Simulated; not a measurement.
**Energy profile**

The step: C₂H₇FSi (C[SiH](C)F) + H₂ → C₂H₈Si (C[SiH2]C) + HF; bonds formed: Si1–H7, F2–H6; bonds broken: Si1–F2, H6–H7 (atoms numbered as in the saddle structure below).

Si1  (0.095, 0.214, 0.362)
F2  (1.602, -0.463, -0.766)
C3  (-0.523, -1.522, 0.595)
C4  (-0.502, 1.260, -1.052)
H5  (-0.381, 0.943, 1.588)
H6  (1.895, 0.135, 0.255)
H7  (1.625, 0.600, 1.040)
H8  (-1.562, -1.497, 0.936)
H9  (-0.448, -2.102, -0.325)
H10  (0.064, -2.030, 1.366)
H11  (-0.430, 0.729, -2.000)
H12  (0.100, 2.170, -1.127)
H13  (-1.536, 1.564, -0.872)
(Å)

Electronic energies by CCSD(T) at an estimated basis limit (MP2 extrapolated from triple and quadruple zeta, plus CCSD(T) − MP2 in triple zeta), on PBE0-D4/def2-TZVP structures; C₂H₉FSi, singlet; no counterpoise correction. Program: an electronic-structure code. Basis: def2-TZVPP and def2-QZVPP. Cores are frozen in the correlated methods. Extrapolation: Hartree–Fock as exp(−7.88 √X), correlation as X^−2.97.

Task: Give the profile in kJ/mol, counted from the separated reactants. (Judge from chemistry; the value comes from the calculation.)

Result: By the calculation:
```csv
point,kJ/mol
"separated: C₂H₇FSi (linked as [CH3][SiH]([CH3])[F]; Si1, F2, C3, C4, H5, H8, H9, H10, H11, H12, H13; singlet) + H₂ (H6, H7; singlet)",0.0
start structure,-2.1
saddle,255.2
end structure,113.4
"separated: C₂H₈Si (linked as [CH3][SiH2][CH3]; Si1, C3, C4, H5, H7, H8, H9, H10, H11, H12, H13; singlet) + HF (F2, H6; singlet)",125.3
```

The T1 diagnostic stays at or below 0.012.

For scale, one of the runs: CCSD(T)/def2-TZVPP, 261 basis functions, launched by `dft run in.yaml --threads 4 --pin off --events-out ev --progress --plain --max-ram 9574MiB`. The run took 4.1 min on 4 CPU threads of an AMD EPYC (shared host), with 6.3 GiB of host memory at its peak.
